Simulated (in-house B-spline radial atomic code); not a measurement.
Ionisation energies along the 32-electron series, configuration [Ar] 3d10 4s2 4p2, as differences of self-consistent energies. Dirac energy differences include first-order Breit, QED and recoil terms. NIST's values go from ground level to ground level; the uncertainty of those that are theory runs from under 0.1 % in few-electron ions to several per cent in heavy many-electron ones. Computed with a B-spline radial code for spherical atoms: Dirac-Hartree-Fock, average of the configuration, finite nuclei.

For ions that NIST doesn't list, the configuration is carried over from the isoelectronic series.

```csv
ion,configuration after,ionisation energy (eV),IE/(q+1)² (eV),Breit and QED recoil part (eV),tabulated value (eV),tabulated kind,computed minus tabulated (eV)
Fm68+,[Ar] 3d10 4s2 4p1,5093.5,1.0698,-7.9095,5420,tabulated theory,-326
Md69+,[Ar] 3d10 4s2 4p1,5239.6,1.0693,-8.2612,5580,tabulated theory,-340
No70+,[Ar] 3d10 4s2 4p1,5388.2,1.0689,-8.6256,5750,tabulated theory,-362
Lr71+,[Ar] 3d10 4s2 4p1,?,?,?,?,tabulated theory,?
Rf72+,[Ar] 3d10 4s2 4p1,?,?,?,?,tabulated theory,?
Db73+,[Ar] 3d10 4s2 4p1,5849.2,1.0682,-9.7997,6280,tabulated theory,-431
Sg74+,[Ar] 3d10 4s2 4p1,6008.1,1.0681,-10.22,6460,tabulated theory,-452
Bh75+,[Ar] 3d10 4s2 4p1,6169.6,1.0681,-10.655,6650,tabulated theory,-480
Hs76+,[Ar] 3d10 4s2 4p1,6333.8,1.0683,-11.106,6840,tabulated theory,-506
Mt77+,[Ar] 3d10 4s2 4p1,6500.7,1.0685,-11.573,7030,tabulated theory,-529
Ds78+,[Ar] 3d10 4s2 4p1,?,?,?,?,tabulated theory,?
Rg79+,[Ar] 3d10 4s2 4p1,6843.1,1.0692,-12.559,-,-,-
```

(1) Fill in the row of Lr71+.

(2) Fill in the row of Rf72+.

(3) Fill in the row of Ds78+.

Where a p, d or f electron is removed, the computed value is a mean over both j, so it misses the tabulated one by a part of the spin-orbit splitting; averaging over terms and missing correlation add to the gap, relatively most at low charge.

Results:

(1) ionisation energy (eV): 5539.3; IE/(q+1)² (eV): 1.0685; Breit and QED recoil part (eV): -9.0031; tabulated value (eV): 5920; computed minus tabulated (eV): -381.

(2) ionisation energy (eV): 5693.0; IE/(q+1)² (eV): 1.0683; Breit and QED recoil part (eV): -9.3944; tabulated value (eV): 6100; computed minus tabulated (eV): -407.

(3) ionisation energy (eV): 6670.5; IE/(q+1)² (eV): 1.0688; Breit and QED recoil part (eV): -12.057; tabulated value (eV): 7230; computed minus tabulated (eV): -560.

Run times: 24 timed runs behind this needed 0.27 to 0.99 s of wall time each (median 0.65 s), on one thread (processor not recorded).
